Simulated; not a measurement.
Consider the redistribution: `[CH3][GeH]([NH2])[F]` + `B[SiH](C)S` → `[BH2][GeH]([CH3])[F]` + `C[SiH](N)S`.

Computed with an electronic-structure code on PBE0-D4/def2-TZVP structures; ΔE is electronic, products minus reactants. CCSD(T)/CBS adds triple-zeta CCSD(T) − MP2 to the extrapolated MP2 energy (def2 sets, frozen cores). DFT in def2-TZVPP. B3LYP here is the variant with VWN-RPA as its local correlation; programs differ in this. For Ge outer-core shells are correlated without core-valence functions, which leaves a few kJ/mol of doubt a bond. Scalar relativity is left out up to krypton. Each species was taken in one conformer, which may not be the lowest.

```json
{"level": "PBE-D4", "ΔE (kJ/mol)": "-37.1", "difference from CCSD(T)/CBS": "4.6"}
{"level": "r2SCAN-D4", "ΔE (kJ/mol)": "-41.4", "difference from CCSD(T)/CBS": "0.3"}
{"level": "PBE0-D4", "ΔE (kJ/mol)": "-38.8", "difference from CCSD(T)/CBS": "2.9"}
{"level": "B3LYP-D4", "ΔE (kJ/mol)": "-42.6", "difference from CCSD(T)/CBS": "-0.9"}
{"level": "ωB97X-V", "ΔE (kJ/mol)": "-38.7", "difference from CCSD(T)/CBS": "3.0"}
{"level": "ωB97M-V", "ΔE (kJ/mol)": "-43.2", "difference from CCSD(T)/CBS": "-1.5"}
{"level": "B2PLYP", "ΔE (kJ/mol)": "-41.4", "difference from CCSD(T)/CBS": "0.3"}
{"level": "PBE", "ΔE (kJ/mol)": "-37.1", "difference from CCSD(T)/CBS": "4.6"}
{"level": "r2SCAN", "ΔE (kJ/mol)": "-41.4", "difference from CCSD(T)/CBS": "0.3"}
{"level": "PBE0", "ΔE (kJ/mol)": "-38.8", "difference from CCSD(T)/CBS": "2.9"}
{"level": "B3LYP", "ΔE (kJ/mol)": "-42.6", "difference from CCSD(T)/CBS": "-0.9"}
{"level": "HF/def2-TZVPP", "ΔE (kJ/mol)": "-41.8", "difference from CCSD(T)/CBS": "-0.1"}
{"level": "MP2/def2-TZVPP", "ΔE (kJ/mol)": "-40.0", "difference from CCSD(T)/CBS": "1.7"}
{"level": "SCS-MP2/def2-TZVPP", "ΔE (kJ/mol)": "-39.2", "difference from CCSD(T)/CBS": "2.5"}
{"level": "CCSD/def2-TZVPP", "ΔE (kJ/mol)": "-39.1", "difference from CCSD(T)/CBS": "2.6"}
{"level": "CCSD(T)/def2-TZVPP", "ΔE (kJ/mol)": "-37.8", "difference from CCSD(T)/CBS": "3.9"}
{"level": "HF/def2-QZVPP", "ΔE (kJ/mol)": "-42.4", "difference from CCSD(T)/CBS": "-0.7"}
{"level": "MP2/def2-QZVPP", "ΔE (kJ/mol)": "-42.4", "difference from CCSD(T)/CBS": "-0.7"}
{"level": "SCS-MP2/def2-QZVPP", "ΔE (kJ/mol)": "-41.3", "difference from CCSD(T)/CBS": "0.4"}
{"level": "HF/CBS(def2)", "ΔE (kJ/mol)": "-42.5", "difference from CCSD(T)/CBS": "-0.8"}
{"level": "MP2/CBS(def2)", "ΔE (kJ/mol)": "-43.9", "difference from CCSD(T)/CBS": "-2.2"}
{"level": "CCSD/CBS(def2)", "ΔE (kJ/mol)": "-43.0", "difference from CCSD(T)/CBS": "-1.3"}
{"level": "CCSD(T)/CBS", "ΔE (kJ/mol)": "-41.7", "difference from CCSD(T)/CBS": "0"}
```

Largest T1 diagnostic among the species: 0.011.

CCSD(T)/CBS has its own doubt, a few kJ/mol and more with outer-core shells, so smaller differences from it don't rank the levels.

Wall times of runs on species here (10 to 11 atoms): PBE-D4/def2-TZVPP single point (4 runs), 1.9 to 7 s each; B3LYP-D4/def2-TZVPP single point (4 runs), 3.6 to 13 s each; wB97X-V/def2-TZVPP single point (4 runs), 6 to 22 s each; B97M-V/def2-TZVPP single point (2 runs), 7.5 to 23 s each; MP2/def2-QZVPP single point (4 runs), 15 to 56 s each; PBE0-D4/def2-TZVP vibrational analysis (2 runs), 1.8 to 5.8 min each. They ran on 2 to 4 threads of various Arm Neoverse processors. The hosts were shared with other jobs. The program was a development build.
